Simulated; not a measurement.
System: H2N (cation, charge +1), singlet (an excited state: the ground state is a triplet): symmetric bend, bond length relaxed. Scanned: H-N-H angle. Other coordinates (N-H bond length) were minimised at B3LYP/def2-TZVP.

The free coordinates were minimised at B3LYP/def2-TZVP in PySCF; the energy column is full CI/aug-cc-pVDZ, frozen core run with the unnamed code, in mEh.

| a / ° | N-H bond length / Å | E |
|---|---|---|
| 173.20 | 1.037 | 26.5 |
| 162.24 | 1.038 | 25.3 |
| 154.17 | 1.040 | 22.9 |
| 149.89 | 1.041 | 20.9 |
| 140.29 | 1.044 | 15.2 |
| 131.04 | 1.047 | 9.0 |
| 123.26 | 1.049 | 4.4 |
| 117.62 | 1.051 | 1.9 |
| 108.60 | 1.055 | 0.0 |
| 99.30 | 1.061 | 1.3 |
| 90.18 | 1.068 | 6.6 |
| 83.13 | 1.074 | 13.5 |
| 75.89 | 1.084 | 23.5 |
| 66.86 | 1.099 | 40.2 |
| 60 | 1.115 | 56.1 |

The scan ran from 180.0 to 60.0; beyond the range shown the relaxed coordinates jump or full CI changes its symmetry label.
